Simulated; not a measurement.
Reactions of CH4CdO2, SMILES `C[O][Cd][OH]`.

Calculated with an electronic-structure code (gas phase, PBE0-D4/def2-TZVP geometries, no zero-point term in ΔE). CBS: MP2 limit from def2 TZ/QZ plus the TZ coupled-cluster correction, frozen cores. This one scheme is used for every species, atoms too. DFT in def2-TZVPP. No spin–orbit coupling; open shells (•) take unrestricted orbitals. Spin–orbit coupling would lower the free atoms: a little for C, O. Elements past krypton have def2 core potentials. For Cd outer-core shells are correlated without core-valence functions, so the limit isn't a true one: a few kJ/mol of doubt a bond, and 10 to 20 or more in all where bonds break to atoms. Scalar relativity is left out up to krypton. Each species was taken in one conformer, which may not be the lowest.

```csv
reaction,CCSD(T)/CBS(def2) (eV)
`C[O][Cd][OH]` + H–F → `C[O][Cd][F]` + H₂O,-0.30
`C[O][Cd][OH]` → `[CH2]` (triplet) + `[OH][Cd][OH]`,3.81
`C[O][Cd][OH]` → C• + Cd (atom) + 4 H• + 2 O•,26.46
`C[O][Cd][OH]` + HCl → `C[O][Cd][Cl]` + H₂O,-1.23
`C[O][Cd][OH]` + `[F][AlH][NH][SiH3]` → `C[N]([SiH3])[AlH][F]` + `[OH][Cd][OH]`,?
`C[O][Cd][OH]` + `[OH][Zn][SH]` → `C[S][Zn][OH]` + `[OH][Cd][OH]`,?
`C[O][Cd][OH]` + H₂O → `[OH][Cd][OH]` + CH₃OH,-0.08
`C[O][Cd][OH]` + silanol → `[OH][Cd][O][SiH3]` + CH₃OH,-0.33
`C[O][Cd][OH]` + NH₃ → `[NH2][Cd][OH]` + CH₃OH,0.04
`C[O][Cd][OH]` + NH₃ → `C[O][Cd][NH2]` + H₂O,?
```

Problem. Fill in the missing values. (An estimate is asked.)

Solution. The program gave: `C[O][Cd][OH]` + `[F][AlH][NH][SiH3]` → `C[N]([SiH3])[AlH][F]` + `[OH][Cd][OH]`: -0.20 eV; `C[O][Cd][OH]` + `[OH][Zn][SH]` → `C[S][Zn][OH]` + `[OH][Cd][OH]`: -0.43 eV; `C[O][Cd][OH]` + NH₃ → `C[O][Cd][NH2]` + H₂O: +0.12 eV.

Largest T1 diagnostic: 0.018, for `C[O][Cd][F]`.

Wall-clock times of runs on species here (2 to 12 atoms): PBE0-D4/def2-TZVPP single point (18 runs), 0.15 to 7 s each; PBE0-D4/def2-TZVP vibrational analysis (16 runs), 0.8 s to 2.3 min each. They ran on 2 to 4 threads of various AMD EPYC, Arm Neoverse and Intel Xeon processors (where recorded). Some hosts were shared, and the program was a development build.
